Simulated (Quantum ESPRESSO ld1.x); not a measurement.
Pa+, configuration [Rn] 5f2 6f2 (not the ground configuration). Calculated with ld1.x of Quantum ESPRESSO 7.5: Dirac Kohn-Sham, LDA (Slater exchange, Perdew-Wang correlation), spin-unpolarised, spherical densities, point nucleus; open shells fill j = l - 1/2 first.

Spin-orbit splittings of the eigenvalues, e(l+1/2) - e(l-1/2), with zeta = 2 splitting/(2l+1) and mean radii in bohr:

shell,occ.,splitting (eV),zeta (eV),<r> j=l-1/2,<r> j=l+1/2
2p,6,3624,2416,0.04661,0.05671
3p,6,832.4,554.9,0.1407,0.1589
3d,10,169.9,67.96,0.1370,0.1424
4p,6,216.0,144.0,0.3243,0.3608
4d,10,39.84,15.93,0.3580,0.3691
4f,14,10.27,2.934,0.3597,0.3652
5p,6,50.59,33.73,0.7112,0.7912
5d,10,7.439,2.976,0.8919,0.9207
5f,2,0.7437,0.2125,1.491,1.529
6p,6,8.483,5.656,1.678,1.895
6d,0,0.7262,0.2905,2.641,2.739
6f,2,0.02590,0.007401,6.878,6.937

The run behind this took 2.2 s of wall time on one thread (processor not recorded).
